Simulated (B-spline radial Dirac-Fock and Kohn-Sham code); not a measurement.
**X-ray scattering factor of U³⁵⁺**

System: the U³⁵⁺ ion, configuration [Kr] 4d10 4f11.

Method: relativistic Hartree-Fock (Dirac-Fock) wave functions, averaged over the configuration. Computed with a radial finite-basis atomic code. f₀ is the Fourier transform of the spherical electron density, S the Waller-Hartree incoherent function, and s = sin θ/λ.

| s (Å⁻¹) | f₀ | S |
| --- | --- | --- |
| 0 | 57.000 | 0.000 |
| 0.05 | 56.924 | 0.054 |
| 0.1 | 56.696 | 0.216 |
| 0.15 | 56.320 | 0.482 |
| 0.2 | 55.800 | 0.849 |
| 0.25 | 55.141 | 1.311 |
| 0.3 | 54.351 | 1.860 |
| 0.35 | 53.440 | 2.489 |
| 0.4 | 52.416 | 3.188 |
| 0.45 | 51.292 | 3.948 |
| 0.5 | 50.078 | 4.760 |
| 0.6 | 47.432 | 6.499 |
| 0.7 | 44.579 | 8.333 |
| 0.8 | 41.620 | 10.200 |
| 0.9 | 38.645 | 12.052 |
| 1 | 35.736 | 13.855 |
| 1.1 | 32.959 | 15.588 |
| 1.2 | 30.365 | 17.243 |
| 1.4 | 25.841 | 20.313 |
| 1.6 | 22.266 | 23.103 |
| 1.8 | 19.566 | 25.665 |
| 2 | 17.572 | 28.038 |
| 2.5 | 14.447 | 33.202 |
| 3 | 12.335 | 37.262 |
| 3.5 | 10.431 | 40.349 |
| 4 | 8.725 | 42.728 |
| 5 | 6.334 | 46.198 |
| 6 | 5.133 | 48.635 |

f₀ starts at the number of electrons, 57, and has fallen to half at s ≈ 1.28 Å⁻¹. The sum of ⟨r²⟩ over the electrons is 4.135 bohr².
